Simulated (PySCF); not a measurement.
# Ds⁹⁸⁺: ionisation energy

Ds⁹⁸⁺ [Ne] 3s2 (1S) → Ds⁹⁹⁺ [Ne] 3s1 (2S), as a difference of total energies. Calculation: PySCF 2.14, in an uncontracted even-tempered set (16 s from 44 bohr⁻², ratio 2.5; 13 p from 57 bohr⁻², ratio 2.5; 4 d from 200 bohr⁻², ratio 2.7; 4 f from 310 bohr⁻², ratio 2.7); the spin-free X2C one-electron Hamiltonian (Gaussian nucleus). Correlated levels: outer shells: 1s2 frozen; virtual orbitals above 40 to 60 times the deepest correlated orbital energy dropped. The calculations carry no spin-orbit coupling.

| method | ionisation energy (eV) |
| --- | --- |
| UHF | 19176.6 |
| MP2 (outer shells) | 19179.4 |
| SCS-MP2 (outer shells) | 19179.5 |
| CCSD (outer shells) | 19179.4 |
| CCSD(T) (outer shells) | 19179.4 |

Problem. How much does correlation contribute at CCSD(T) (outer shells)?

Solution. 19179.4 − (19176.6) = 2.8 eV, measured against UHF.

Breit and QED terms and the two-electron picture change are absent.

For comparison: 19100 ± 500 eV (theoretical estimate listed by NIST; NIST Atomic Spectra Database, ionization energies).
